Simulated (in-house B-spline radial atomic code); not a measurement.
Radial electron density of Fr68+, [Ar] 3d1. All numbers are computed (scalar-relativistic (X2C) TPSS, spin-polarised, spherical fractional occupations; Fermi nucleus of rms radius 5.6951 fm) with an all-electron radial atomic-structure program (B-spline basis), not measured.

One-electron X2C: radii and densities carry no picture-change correction, so inner-shell <1/r> comes out high (for 1s by about 2 % at Z = 33, 5 % at 54, 10 % at 75, 30 % at 118) and <r> low.

Columns: r (bohr), 4πr²n(r) (electrons per bohr), bar.

```
 0.00023    4.553 #
0.000271    5.644 ##
 0.00032    6.989 ##
0.000377      8.6 ##
0.000444    10.55 ###
0.000524    12.93 ####
0.000618    15.79 ####
0.000728    19.19 #####
0.000859    23.28 #######
 0.00101    28.02 ########
 0.00119    33.66 ##########
 0.00141    40.45 ###########
 0.00166    47.96 ##############
 0.00196    56.61 ################
 0.00231    66.11 ###################
 0.00272    76.34 ######################
 0.00321    87.24 #########################
 0.00378     98.1 ############################
 0.00446    108.6 ###############################
 0.00526    117.9 ##################################
  0.0062      125 ####################################
 0.00731    129.3 #####################################
 0.00861    130.1 #####################################
  0.0102    127.2 ####################################
   0.012    121.5 ###################################
  0.0141    114.6 #################################
  0.0166    108.9 ###############################
  0.0196    107.3 ###############################
  0.0231    112.4 ################################
  0.0273    124.5 ###################################
  0.0322    140.1 ########################################
  0.0379    152.7 ###########################################
  0.0447    154.8 ############################################
  0.0527    141.4 ########################################
  0.0622    114.9 #################################
  0.0733    86.25 #########################
  0.0864    68.09 ###################
   0.102     66.4 ###################
    0.12    73.94 #####################
   0.142    75.96 ######################
   0.167     63.4 ##################
   0.197    40.46 ############
   0.232    19.17 #####
   0.274    6.323 ##
   0.323    1.427 
   0.381   0.2026 
   0.449  0.01725 
   0.529 0.0007959
```

On this grid the curve has 3 maxima, near 0.00861, 0.0447, 0.142 bohr.

The 3d up radial function P(r) = rR(r), positive near the nucleus:

```
r (bohr)         P
 0.00378  0.003483
 0.00526  0.008181
 0.00731   0.01905
  0.0102   0.04425
  0.0141   0.09823
  0.0196    0.2137
  0.0273    0.4441
  0.0379    0.8522
  0.0527     1.482
  0.0733     2.239
   0.102     2.787
   0.142     2.647
   0.197      1.74
   0.274    0.6817
   0.381    0.1309
   0.529   0.00939
```

The calculation behind this took 0.25 s (wall time) on one thread (processor not recorded).
